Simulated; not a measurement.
Results of a calculation; reference values are marked as such.
Cm III, 94 electrons, occupied as [Rn] 5f7 6d1 (not the ground configuration).

Code: a radial shooting solver on a logarithmic mesh with Libxc functionals. Model: scalar-relativistic Kohn-Sham, BLYP, spin-unpolarised, spherical densities, point nucleus.

Energy parts (eV):
total: -849709.95
kinetic: 1020914.82
electron-nucleus: -2169184.21
Hartree: 312463.25
exchange-correlation: -13903.82

Orbitals (lengths in bohr, moments of r in powers of bohr):
orbital  occ.  eigenvalue (eV)      <r^2>
1s          2        -129010.2  0.0002308
2s          2        -24536.14   0.003430
2p          6        -20040.72   0.003148
3s          2        -6292.287    0.02199
3p          6        -5058.322    0.02404
3d         10        -4064.117    0.02010
4s          2        -1655.880     0.1006
4p          6        -1253.941     0.1190
4d         10        -875.9050     0.1291
4f         14        -484.0135     0.1250
5s          2        -388.1214     0.4193
5p          6        -261.1802     0.5376
5d         10        -134.7126     0.7344
6s          2         -69.8262      2.013
6p          6         -39.6298      3.147
5f          7         -20.4698      1.818
6d          1         -14.5261      7.958

The highest occupied level is 6d at -14.526 eV. Summed over all electrons, <r^2> = 59.37 bohr^2, which gives a Langevin (diamagnetic) susceptibility term of -47 x 10^-6 cm^3/mol.

Run time: the calculation behind this needed 0.2 s (wall time) on one thread (processor not recorded).
